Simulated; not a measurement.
Species: Db. Configuration: [Rn] 5f14 6d3 7s2 (the NIST ground configuration). All-electron calculation, scalar-relativistic Kohn-Sham, PBE, spin-unpolarised, spherical densities, point nucleus. Program: a radial shooting solver on a logarithmic mesh with Libxc functionals.

Unscreened Slater integrals over Kohn-Sham orbitals (hartree).

| integral | value |
|---|---|
| F0(6d,6d) | 0.35732 |
| F2(6d,6d) | 0.17879 |
| F4(6d,6d) | 0.11558 |
| F0(6d,7s) | 0.31400 |
| G2(6d,7s) | 0.12812 |
| F0(6d,5f) | 0.46822 |
| F2(6d,5f) | 0.12215 |
| F4(6d,5f) | 0.058789 |
| G1(6d,5f) | 0.050936 |
| G3(6d,5f) | 0.040702 |
| G5(6d,5f) | 0.031374 |
| F0(6d,6p) | 0.44145 |
| F2(6d,6p) | 0.19151 |
| G1(6d,6p) | 0.20061 |
| G3(6d,6p) | 0.12433 |
| F0(7s,7s) | 0.28980 |
| F0(7s,5f) | 0.37224 |
| G3(7s,5f) | 0.015470 |
| F0(7s,6p) | 0.35810 |
| G1(7s,6p) | 0.037538 |
| F0(5f,5f) | 1.0099 |
| F2(5f,5f) | 0.50567 |
| F4(5f,5f) | 0.33278 |
| F6(5f,5f) | 0.24549 |
| F0(5f,6p) | 0.74078 |
| F2(5f,6p) | 0.30697 |
| G2(5f,6p) | 0.17433 |
| G4(5f,6p) | 0.13250 |
| F0(6p,6p) | 0.63691 |
| F2(6p,6p) | 0.34770 |

Derived for the open shells (J is the average intra-shell exchange parameter used in DFT+U). 6d: Racah B = F2/49 - 5 F4/441 = 0.002338 hartree, C = 35 F4/441 = 0.009173 hartree, C/B = 3.92, F4/F2 = 0.646, J = (F2 + F4)/14 = 0.02103 hartree.

Timing: the run behind this needed 0.21 s of wall time on one thread (processor not recorded).
